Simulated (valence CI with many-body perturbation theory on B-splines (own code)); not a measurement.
# Sg LVII: M1 decay

Method: valence CI with perturbative core correlation (CI+MBPT): four valence electrons over a frozen Dirac-Fock core [Kr] 4d10, radial functions for each j: 7 s, 7 p, 7 d, 7 f, 4 g, 2 h, with the one-electron correlation potential Σ1 (screened to all orders), the two-electron term Σ2, the three-electron term Σ3, Breit, model QED; selected single and double excitations, second order for the rest, scaled by the run's own slope (own B-spline code, finite nucleus).

No measured spectrum was set against this ion. As an estimate, large intervals hold to a few tenths of a per cent, small ones and those within an open d or f shell to about a per cent. The list stops below the first excitations out of the core. The start configuration was taken from a lighter ion of the sequence.

Lines 51 to 100 of 120 in falling wavelength, among levels below 2494300 cm⁻¹, chosen from the decays that carry over 1 % of a level's rate. Wavelengths and rates use the calculated energies. Weak lines are less certain than strong ones. Lines between different terms over intervals too small for the method are left out, as are lines whose strength nearly cancels. Branching is blank where the lifetime is uncertain.

Levels are named by their leading jj configuration (3d3/2^4 stands for four electrons in 3d with j = 3/2), which in mixed levels can hold well under half, so a name can repeat and another be missing. Letters in brackets count levels of one name in rising energy.

```
λ vac (Å)                      Upper                    Lower  Type   A (s⁻¹)  Branch %
    443.4  (4f5/2^2 4f7/2^2) J=7 [a]      (4f5/2^3 4f7/2) J=7    M1  1.45e+05      38.7
    435.3  (4f5/2^2 4f7/2^2) J=3 [a]  (4f5/2^3 4f7/2) J=2 [b]    M1  2.94e+04       5.5
    434.5    (4f5/2^3 4f7/2) J=3 [a]            (4f5/2^4) J=2    M1  1.19e+04       9.4
    429.9  (4f5/2^2 4f7/2^2) J=8 [a]      (4f5/2^3 4f7/2) J=8    M1  2.31e+05      68.2
    429.5  (4f5/2^2 4f7/2^2) J=7 [a]  (4f5/2^3 4f7/2) J=6 [a]    M1  2.28e+05      60.7
    428.4  (4f5/2^2 4f7/2^2) J=4 [b]  (4f5/2^3 4f7/2) J=5 [b]    M1  2.65e+04       7.6
    427.3    (4f5/2^3 4f7/2) J=2 [a]            (4f5/2^4) J=2    M1  1.70e+05      99.9
    421.1  (4f5/2^2 4f7/2^2) J=8 [a]      (4f5/2^3 4f7/2) J=7    M1  1.08e+05      31.8
    417.3  (4f5/2^2 4f7/2^2) J=2 [a]  (4f5/2^3 4f7/2) J=3 [b]    M1  1.22e+05      21.0
    415.7  (4f5/2^2 4f7/2^2) J=1 [a]  (4f5/2^3 4f7/2) J=2 [b]    M1  1.90e+05      49.1
    414.0    (4f5/2^3 4f7/2) J=3 [b]            (4f5/2^4) J=2    M1  3.78e+05      95.1
    413.2  (4f5/2^2 4f7/2^2) J=4 [a]  (4f5/2^3 4f7/2) J=3 [a]    M1  1.61e+05      22.4
    410.8  (4f5/2^2 4f7/2^2) J=2 [b]  (4f5/2^3 4f7/2) J=2 [b]    M1  2.95e+05      61.5
    410.8  (4f5/2^2 4f7/2^2) J=5 [b]  (4f5/2^3 4f7/2) J=5 [b]    M1  1.44e+05          
    410.6  (4f5/2^2 4f7/2^2) J=3 [a]  (4f5/2^3 4f7/2) J=3 [b]    M1  1.84e+04       3.4
    410.2  (4f5/2^2 4f7/2^2) J=6 [b]  (4f5/2^3 4f7/2) J=5 [b]    M1  9.52e+04      44.3
    399.6  (4f5/2^2 4f7/2^2) J=4 [c]  (4f5/2^3 4f7/2) J=5 [b]    M1  8.89e+03       1.7
    398.4  (4f5/2^2 4f7/2^2) J=3 [a]  (4f5/2^3 4f7/2) J=2 [a]    M1  3.05e+05      56.7
    398.3  (4f5/2^2 4f7/2^2) J=2 [a]  (4f5/2^3 4f7/2) J=3 [a]    M1  1.07e+05      18.3
    393.3  (4f5/2^2 4f7/2^2) J=5 [a]  (4f5/2^3 4f7/2) J=6 [a]    M1  1.92e+04       3.5
    392.7  (4f5/2^2 4f7/2^2) J=6 [a]  (4f5/2^3 4f7/2) J=5 [a]    M1  6.52e+05      91.2
    392.3  (4f5/2^2 4f7/2^2) J=3 [a]  (4f5/2^3 4f7/2) J=3 [a]    M1  1.61e+05      29.9
    391.6    (4f5/2^3 4f7/2) J=2 [b]            (4f5/2^4) J=2    M1  6.14e+04      99.5
    390.9    (4f5/2^3 4f7/2) J=4 [a]            (4f5/2^4) J=4    M1  3.06e+05      99.9
    388.8  (4f5/2^2 4f7/2^2) J=2 [b]  (4f5/2^3 4f7/2) J=3 [b]    M1  4.40e+04       9.2
    377.8  (4f5/2^2 4f7/2^2) J=2 [b]  (4f5/2^3 4f7/2) J=2 [a]    M1  1.39e+05      28.9
    375.9  (4f5/2^2 4f7/2^2) J=2 [c]  (4f5/2^3 4f7/2) J=2 [b]    M1  3.73e+04       6.9
    375.8  (4f5/2^2 4f7/2^2) J=2 [a]  (4f5/2^3 4f7/2) J=1 [a]    M1  3.48e+05      59.7
    373.5      (4f5/2^2 4f7/2^2) J=9      (4f5/2^3 4f7/2) J=8    M1  2.46e+05      99.9
    373.0  (4f5/2^2 4f7/2^2) J=4 [b]  (4f5/2^3 4f7/2) J=3 [b]    M1  1.39e+05      39.9
    369.0  (4f5/2^2 4f7/2^2) J=4 [a]  (4f5/2^3 4f7/2) J=4 [a]    M1  4.19e+05      58.3
    366.0  (4f5/2^2 4f7/2^2) J=8 [b]      (4f5/2^3 4f7/2) J=8    M1  1.39e+03       1.1
    365.9  (4f5/2^2 4f7/2^2) J=5 [a]  (4f5/2^3 4f7/2) J=4 [a]    M1  3.40e+05      62.6
    362.8  (4f5/2^2 4f7/2^2) J=3 [b]  (4f5/2^3 4f7/2) J=2 [b]    M1  5.20e+04      21.2
    359.6  (4f5/2^2 4f7/2^2) J=8 [b]      (4f5/2^3 4f7/2) J=7    M1  1.18e+05      97.9
    357.8  (4f5/2^2 4f7/2^2) J=4 [b]  (4f5/2^3 4f7/2) J=3 [a]    M1  8.95e+04      25.7
    357.3  (4f5/2^2 4f7/2^2) J=2 [c]  (4f5/2^3 4f7/2) J=3 [b]    M1  1.05e+05      19.6
    356.2  (4f5/2^2 4f7/2^2) J=1 [a]  (4f5/2^3 4f7/2) J=1 [a]    M1  1.95e+05      50.4
    352.3  (4f5/2^2 4f7/2^2) J=3 [a]  (4f5/2^3 4f7/2) J=4 [a]    M1  2.24e+04       4.2
    351.1    (4f5/2^3 4f7/2) J=3 [a]            (4f5/2^4) J=4    M1  1.13e+05      90.2
    351.0  (4f5/2^2 4f7/2^2) J=4 [c]  (4f5/2^3 4f7/2) J=3 [b]    M1  4.13e+05      77.0
    348.0  (4f5/2^2 4f7/2^2) J=2 [c]  (4f5/2^3 4f7/2) J=2 [a]    M1  1.64e+05      30.4
    345.5  (4f5/2^2 4f7/2^2) J=3 [b]  (4f5/2^3 4f7/2) J=3 [b]    M1  4.43e+04      18.1
    343.3  (4f5/2^2 4f7/2^2) J=2 [c]  (4f5/2^3 4f7/2) J=3 [a]    M1  1.60e+05      29.8
    341.9  (4f5/2^2 4f7/2^2) J=6 [b]      (4f5/2^3 4f7/2) J=7    M1  6.36e+03       3.0
    337.6    (4f5/2^3 4f7/2) J=3 [b]            (4f5/2^4) J=4    M1  1.93e+04       4.9
    337.5  (4f5/2^2 4f7/2^2) J=4 [c]  (4f5/2^3 4f7/2) J=3 [a]    M1  2.93e+04       5.5
    336.8  (4f5/2^2 4f7/2^2) J=3 [b]  (4f5/2^3 4f7/2) J=2 [a]    M1  5.45e+04      22.2
    334.0  (4f5/2^2 4f7/2^2) J=5 [b]  (4f5/2^3 4f7/2) J=6 [a]    M1  9.38e+04          
    333.6  (4f5/2^2 4f7/2^2) J=6 [b]  (4f5/2^3 4f7/2) J=6 [a]    M1  9.49e+04      44.2
```

Run time: the run behind this needed 2.2 min of wall time on one thread of Intel Xeon at 2.3 GHz. The host was shared, so the time is rough.
